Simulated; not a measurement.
Results of a calculation; reference values are marked as such.
The berkelium ion Bk+, configuration [Rn] 5f9 7s1. Code: a radial shooting solver on a logarithmic mesh with Libxc functionals. Model: Dirac Kohn-Sham, PBE, spin-unpolarised, spherical densities, finite nucleus; open shells fill j = l - 1/2 first; Fermi nuclear charge, rms radius 5.82 fm (estimated from 0.836 A^(1/3) + 0.57 fm).

Unscreened Slater integrals over Kohn-Sham orbitals (eV). Large and small components are both included.

| integral | value |
|---|---|
| F0(5f7/2,5f7/2) | 19.745 |
| F2(5f7/2,5f7/2) | 9.5436 |
| F4(5f7/2,5f7/2) | 6.1546 |
| F6(5f7/2,5f7/2) | 4.4928 |
| F0(5f7/2,7s1/2) | 8.4957 |
| G3(5f7/2,7s1/2) | 0.56013 |
| F0(5f7/2,5f5/2) | 20.113 |
| F2(5f7/2,5f5/2) | 9.7454 |
| F4(5f7/2,5f5/2) | 6.2927 |
| G2(5f7/2,5f5/2) | 9.7311 |
| G4(5f7/2,5f5/2) | 6.2854 |
| G6(5f7/2,5f5/2) | 4.5915 |
| F0(5f7/2,6p3/2) | 15.658 |
| F2(5f7/2,6p3/2) | 6.7888 |
| G2(5f7/2,6p3/2) | 4.5524 |
| G4(5f7/2,6p3/2) | 3.3108 |
| F0(7s1/2,7s1/2) | 6.7434 |
| F0(7s1/2,5f5/2) | 8.5265 |
| G3(7s1/2,5f5/2) | 0.51074 |
| F0(7s1/2,6p3/2) | 8.2265 |
| G1(7s1/2,6p3/2) | 1.0397 |
| F0(5f5/2,5f5/2) | 20.499 |
| F2(5f5/2,5f5/2) | 9.9667 |
| F4(5f5/2,5f5/2) | 6.4460 |
| F0(5f5/2,6p3/2) | 15.832 |
| F2(5f5/2,6p3/2) | 6.7472 |
| G2(5f5/2,6p3/2) | 4.3678 |
| G4(5f5/2,6p3/2) | 3.2016 |
| F0(6p3/2,6p3/2) | 13.910 |
| F2(6p3/2,6p3/2) | 7.5659 |

Cost: the run behind this took 0.26 s of wall time on one thread (processor not recorded).
